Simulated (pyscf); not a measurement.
## cyclic C₃H₄N (SMILES [CH2]C1=NC1), doublet

Gas-phase minimum from PySCF at ωB97X-D3(BJ)/def2-SVP, one conformer. cyclic C₃H₄N (SMILES [CH2]C1=NC1) [doublet] lies 37.8 kcal/mol over its isomer H₃C–CH•–C≡N (electronic energy, ωB97M-D3(BJ)/def2-TZVP). 

```xyz
8

C      0.4771     0.2772     1.2406
C     -0.2200    -0.8046     0.7469
N     -0.0336    -2.0418     0.3827
C     -1.4210    -1.4745     0.2849
H      1.5506     0.1855     1.4289
H     -0.0246     1.2250     1.4470
H     -1.8071    -1.2995    -0.7288
H     -2.1588    -1.8618     1.0011
```
Charge 0, spin multiplicity 2.

Bonded distances (Å): C1–C2 1.378, C1–H5 1.094, C1–H6 1.092, C2–N3 1.303, C2–C4 1.451, N3–C4 1.502, C4–H7 1.099, C4–H8 1.099. Angles (°): C2–C1–H5 119.5, C2–C1–H6 121.1, H5–C1–H6 119.4, C1–C2–N3 140.6, C1–C2–C4 153.5, N3–C2–C4 65.9, C2–N3–C4 61.8, C2–C4–N3 52.3, C2–C4–H7 120.7, C2–C4–H8 120.7, N3–C4–H7 116.4, N3–C4–H8 116.4, H7–C4–H8 114.9.

Properties at ωB97X-D3(BJ)/def2-SVP:

```
Property                                                                                                                                                                                                                  Value
---------------------------------------------------------------------------------------------------------------------  --------------------------------------------------------------------------------------------------------
Harmonic wavenumbers, unscaled                                                                                         361, 361, 486, 766, 803, 942, 986, 1039, 1068, 1075, 1313, 1439, 1490, 1611, 3109, 3182, 3202, 3302 cm⁻¹
Zero-point energy                                                                                                                                                                                                 37.9 kcal/mol
Rotational symmetry number                                                                                                                                                                                                    1
Entropy of this conformer at 298 K and 1 atm, rigid rotor and harmonic oscillator, modes under 100 cm⁻¹ raised to 100                                                                                           277.7 J/(mol K)
Dipole moment                                                                                                                                                                                                            2.27 D
Spin expectation value S2                                                                                                                                                                                                 0.798
```

Single-point totals, which compare only within one level (frozen core for MP2 and CC):

```
level                   total energy (hartree)
----------------------  ----------------------
ωB97X-D3(BJ)/def2-TZVP              -171.48883
PBE/def2-TZVP                       -171.20470
r²SCAN/def2-TZVP                    -171.32201
B3LYP-D3(BJ)/def2-TZVP              -171.43205
PBE0-D3(BJ)/def2-TZVP               -171.21847
M06-2X/def2-TZVP                    -171.33957
ωB97M-D3(BJ)/def2-TZVP              -171.46599
UHF/def2-TZVPP                      -170.34445
MP2/def2-TZVPP                      -170.97638
CCSD/def2-TZVPP                     -171.01816
CCSD(T)/def2-TZVPP                  -171.05028
```

A UHF reference is spin-contaminated (<S²> up to 0.97), which harms MP2 most.
